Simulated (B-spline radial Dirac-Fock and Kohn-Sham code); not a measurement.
**Photoemission from Rn at 6000 eV, detector at θ = 60°, φ = 180°**

System: the Rn atom, [Xe] 4f14 5d10 6s2 6p6. The computed values come from a B-spline atomic structure program: Dirac-Hartree-Slater photoionisation with a Latter tail; cross sections with all multipoles, angular parameters from the dipole term and its interference with E2. Thresholds are tabulated edges, those marked * orbital energies of the model. For linearly polarised light dσ/dΩ = σ/(4π) [1 + β P₂(cos θ) + (δ + γ cos²θ) sin θ cos φ], with θ from the polarisation vector and φ the angle between the beam and the projection of the electron momentum on the plane normal to the polarisation. The dipole factor is 1 + βP₂ and the non-dipole term is the rest of the bracket. Open shells are filled statistically over j.

```csv
subshell,threshold (eV),σ (kb),β,γ,δ,dipole factor,non-dipole term,dσ/dΩ (kb/sr)
3s,4482.0,11.0,1.84,0.89,-0.002,0.770,-0.192,0.504
3p1/2,4159.0,16.3,1.47,0.20,0.016,0.816,-0.057,0.985
3p3/2,3538.0,35.1,1.55,-0.05,0.014,0.806,-0.002,2.25
3d3/2,3022.0,36.8,1.24,0.21,0.090,0.845,-0.122,2.12
3d5/2,2892.0,49.1,1.23,0.32,0.085,0.846,-0.143,2.74
4s,1097.0,3.51,1.87,0.11,-0.004,0.766,-0.021,0.208
4p1/2,929.0,4.46,1.68,0.01,-0.008,0.789,+0.005,0.282
4p3/2,768.0,8.68,1.74,0.00,0.012,0.782,-0.011,0.532
4d3/2,567.0,6.91,1.40,0.58,0.077,0.825,-0.193,0.347
4d5/2,541.0,9.17,1.30,0.65,0.079,0.837,-0.209,0.459
4f5/2,238.0,1.67,0.93,1.15,0.254,0.883,-0.469,0.0551
4f7/2,238.0,2.05,0.90,1.16,0.260,0.888,-0.476,0.0673
5s,214.0,0.862,1.88,0.02,-0.004,0.765,-0.002,0.0524
5p1/2,164.0,0.988,1.71,0.03,-0.009,0.787,+0.001,0.0619
5p3/2,127.0,1.84,1.77,0.04,0.012,0.779,-0.019,0.111
5d3/2,55.86*,1.07,1.41,0.64,0.073,0.823,-0.202,0.0529
5d5/2,51.13*,1.40,1.30,0.70,0.077,0.837,-0.218,0.0689
6s,25.25*,0.144,1.88,0.01,-0.004,0.765,+0.002,0.00876
6p1/2,13.27*,0.125,1.71,0.04,-0.009,0.786,0.000,0.00780
6p3/2,9.27*,0.199,1.77,0.05,0.012,0.779,-0.021,0.0120
```
